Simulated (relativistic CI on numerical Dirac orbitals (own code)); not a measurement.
**Forbidden transitions in Es XLI**

Method of calculation: Dirac-Coulomb-Breit CI, separate exchange-only KLI orbitals for each configuration, a model potential for QED, unscaled Slater integrals (own radial code, finite nucleus).

Configuration list (outside the closed core [Ar] 3d10): 4s2 4p6 4d10 4f13, 4s2 4p6 4d9 4f14, 4s2 4p6 4d10 4f12 5s, 4s2 4p6 4d10 4f11 5s2, 4s2 4p6 4d10 4f12 5p, 4s2 4p5 4d10 4f14, 4s2 4p6 4d10 4f11 5s 5p, 4s2 4p6 4d10 4f12 5d, 4s2 4p6 4d10 4f11 5p2, 4s2 4p6 4d10 4f11 5s 5d, 4s2 4p6 4d9 4f13 5s, 4s2 4p6 4d9 4f12 5s2, 4s 4p6 4d10 4f14, 4s2 4p6 4d10 4f11 5p 5d, 4s2 4p6 4d10 4f12 5f, 4s2 4p6 4d8 4f14 5s, 4s2 4p6 4d9 4f12 5s 5p, 4s2 4p6 4d9 4f13 5p, 4s2 4p6 4d10 4f12 6s, 4s2 4p6 4d10 4f11 5d2, 4s2 4p6 4d10 4f12 5g, 4s2 4p6 4d8 4f14 5p, 4s2 4p6 4d9 4f12 5p2, 4s2 4p6 4d10 4f12 6p, 4s2 4p6 4d8 4f13 5s2, 4s2 4p6 4d9 4f13 5d, 4s2 4p5 4d10 4f12 5s2, 4s2 4p6 4d10 4f12 6d, 4s2 4p6 4d8 4f14 5d, 4s2 4p5 4d10 4f13 5s, 4s2 4p5 4d9 4f14 5s, 4s2 4p6 4d10 4f12 7s, 4s2 4p6 4d9 4f13 6s, 4p6 4d10 4f14 5s. Levels of other configurations are missing.

```csv
λ vac (Å),Lower,Upper,Type,A (s⁻¹),gf,Branching (%)
55.998,4s2 4p6 4d10 4f12 5p 2I°_13/2 [28],4s2 4p6 4d10 4f11 5s2 2L°_17/2 [116],E2,1.08e+04,9.11e-08,n/a
396.52,4s2 4p6 4d10 4f11 5s2 4I°_15/2 [98],4s2 4p6 4d10 4f11 5s2 2L°_17/2 [116],M1,2.34e+03,9.91e-07,n/a
407.20,4s2 4p6 4d10 4f12 5s 4F_3/2 [17],4s2 4p6 4d10 4f12 5s 2S_1/2 [26],M1,8.03e+03,3.99e-07,n/a
431.68,4s2 4p6 4d10 4f12 5s 4H_13/2 [3],4s2 4p6 4d10 4f12 5s 2I_11/2 [19],M1,6.52e+02,2.18e-07,n/a
433.26,4s2 4p6 4d10 4f12 5s 4H_13/2 [3],4s2 4p6 4d10 4f12 5s 2I_13/2 [18],M1,1.92e+04,7.56e-06,n/a
459.56,4s2 4p6 4d10 4f12 5s 4P_3/2 [20],4s2 4p6 4d10 4f12 5s 2S_1/2 [26],M1,1.26e+05,7.96e-06,n/a
460.15,4s2 4p6 4d10 4f12 5s 2H_11/2 [4],4s2 4p6 4d10 4f12 5s 2I_11/2 [19],M1,1.78e+04,6.77e-06,n/a
482.61,4s2 4p6 4d10 4f12 5s 2P_1/2 [21],4s2 4p6 4d10 4f12 5s 2S_1/2 [26],M1,6.32e+04,4.42e-06,n/a
523.96,4s2 4p6 4d10 4f12 5s 4F_7/2 [12],4s2 4p6 4d10 4f12 5s 2D_5/2 [25],M1,3.36e+04,8.31e-06,10.6
543.81,4s2 4p6 4d10 4f12 5s 2D_3/2 [8],4s2 4p6 4d10 4f12 5s 2P_1/2 [21],M1,3.12e+04,2.77e-06,n/a
556.06,4s2 4p6 4d10 4f12 5s 4F_5/2 [14],4s2 4p6 4d10 4f12 5s 2D_3/2 [24],M1,7.95e+04,1.47e-05,19.3
559.75,4s2 4p6 4d10 4f12 5s 2F_7/2 [15],4s2 4p6 4d10 4f12 5s 2D_5/2 [25],M1,4.33e+04,1.22e-05,13.6
569.90,4s2 4p6 4d10 4f12 5s 2D_5/2 [7],4s2 4p6 4d10 4f12 5s 4P_3/2 [20],M1,3.24e+04,6.30e-06,n/a
619.55,4s2 4p6 4d10 4f12 5s 4H_11/2 [10],4s2 4p6 4d10 4f12 5s 2H_9/2 [23],M1,8.58e+04,4.94e-05,23.9
656.65,4s2 4p6 4d10 4f12 5s 2H_11/2 [4],4s2 4p6 4d10 4f12 5s 2G_9/2 [13],M1,7.21e+03,4.66e-06,4.4
665.66,4s2 4p6 4d10 4f12 5s 4F_9/2 [5],4s2 4p6 4d10 4f12 5s 2G_9/2 [13],M1,2.90e+04,1.93e-05,17.7
674.58,4s2 4p6 4d10 4f12 5s 4H_13/2 [3],4s2 4p6 4d10 4f12 5s 4H_11/2 [10],M1,7.23e+04,5.92e-05,95.6
677.46,4s2 4p6 4d10 4f13 2F°_7/2 [1],4s2 4p6 4d10 4f13 2F°_5/2 [2],M1,4.92e+04,2.03e-05,100.0
687.22,4s2 4p6 4d10 4f12 5s 2D_3/2 [8],4s2 4p6 4d10 4f12 5s 4F_3/2 [17],M1,3.92e+04,1.11e-05,5.2
699.17,4s2 4p6 4d10 4f12 5s 2G_9/2 [13],4s2 4p6 4d10 4f12 5s 2H_9/2 [23],M1,2.06e+04,1.51e-05,5.8
723.67,4s2 4p6 4d10 4f11 5s2 4I°_15/2 [98],4s2 4p6 4d10 4f11 5s2 4I°_13/2 [104],M1,8.39e+04,9.22e-05,7.2
730.83,4s2 4p6 4d10 4f12 5s 4P_5/2 [16],4s2 4p6 4d10 4f12 5s 2D_5/2 [25],M1,3.27e+04,1.57e-05,10.3
748.76,4s2 4p6 4d10 4f12 5s 2H_11/2 [4],4s2 4p6 4d10 4f12 5s 4H_9/2 [9],M1,6.08e+04,5.11e-05,60.3
754.30,4s2 4p6 4d10 4f12 5s 4F_3/2 [17],4s2 4p6 4d10 4f12 5s 2D_3/2 [24],M1,2.88e+04,9.83e-06,7.0
758.46,4s2 4p6 4d10 4f12 5s 4F_9/2 [5],4s2 4p6 4d10 4f12 5s 4H_11/2 [10],M1,2.25e+03,2.33e-06,3.0
816.73,4s2 4p6 4d10 4f12 5s 2F_7/2 [6],4s2 4p6 4d10 4f12 5s 4H_9/2 [9],M1,2.48e+03,2.48e-06,2.5
986.64,4s2 4p6 4d10 4f12 5s 4P_1/2 [11],4s2 4p6 4d10 4f12 5s 2P_1/2 [21],M1,9.73e+03,2.84e-06,n/a
1099.4,4s2 4p6 4d10 4f12 5s 4P_1/2 [11],4s2 4p6 4d10 4f12 5s 4P_3/2 [20],M1,8.30e+03,6.01e-06,n/a
1193.8,4s2 4p6 4d10 4f12 5s 4H_9/2 [9],4s2 4p6 4d10 4f12 5s 2I_11/2 [19],M1,5.77e+02,1.48e-06,n/a
1211.1,4s2 4p6 4d10 4f12 5s 4H_11/2 [10],4s2 4p6 4d10 4f12 5s 2I_13/2 [18],M1,8.30e+02,2.56e-06,n/a
```

Terms are leading LS components. Brackets give the number of a level in order of energy, since labels repeat. The list gives strong lines, with weight on those to low levels, among the lowest 400 of 9997 levels, so that lines to higher ones, which can be the strongest, are missing. Levels whose partners in the same complex of configurations lie outside the list can be far off, and so can their lines. Rates are taken at the computed energies, electric ones in the length gauge.

At this charge energies of transitions that change n are usually good to better than 1 %, and those within a shell (Δn = 0) to a few per cent.

LS names give the leading component of a level, which can be under half, so a name can repeat, a term be missing and a line seem to break the LS rules.

Time and hardware: the calculation behind this took 25 s of wall time on one thread (processor not recorded).
